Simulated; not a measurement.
Basis sets compared for the cluster C8S⁺ (the lowest doublet isomer of a short search). The state is a doublet with charge 1. Geometry PBE0-D4/def2-SVP. The program on 4 threads of Arm Neoverse V2 on a shared host; times are rough, and most runs start from earlier orbitals.

| atom | x (Å) | y (Å) | z (Å) |
| --- | --- | --- | --- |
| S1 | -5.059 | -1.709 | -0.573 |
| C2 | 4.901 | 1.648 | 0.547 |
| C3 | -1.200 | -0.402 | -0.133 |
| C4 | 3.654 | 1.231 | 0.410 |
| C5 | 2.453 | 0.828 | 0.277 |
| C6 | 1.223 | 0.415 | 0.140 |
| C7 | 0.034 | 0.015 | 0.007 |
| C8 | -2.385 | -0.804 | -0.268 |
| C9 | -3.621 | -1.222 | -0.409 |

The structure comes from a short search, and lower isomers may exist.

| level | functions | energy (Eh) | HOMO (eV) | LUMO (eV) | wall time |
| --- | --- | --- | --- | --- | --- |
| PBE-D4/def2-SVP | 130 | -701.5513 | -10.47 | -10.36 | 9.5 s |
| PBE0-D4/def2-SVP | 130 | -701.5484 | -11.38 | -9.86 | 16 s |

Question: Estimate the rows for PBE-D4/def2-TZVP (with forces), PBE0-D4/def2-TZVP.

Answer: 
| level | functions | energy (Eh) | HOMO (eV) | LUMO (eV) | wall time |
| --- | --- | --- | --- | --- | --- |
| PBE-D4/def2-TZVP (with forces) | 285 | -702.0180 | -10.43 | -10.33 | 58 s |
| PBE0-D4/def2-TZVP | 285 | -702.0156 | -11.31 | -9.77 | 52 s |
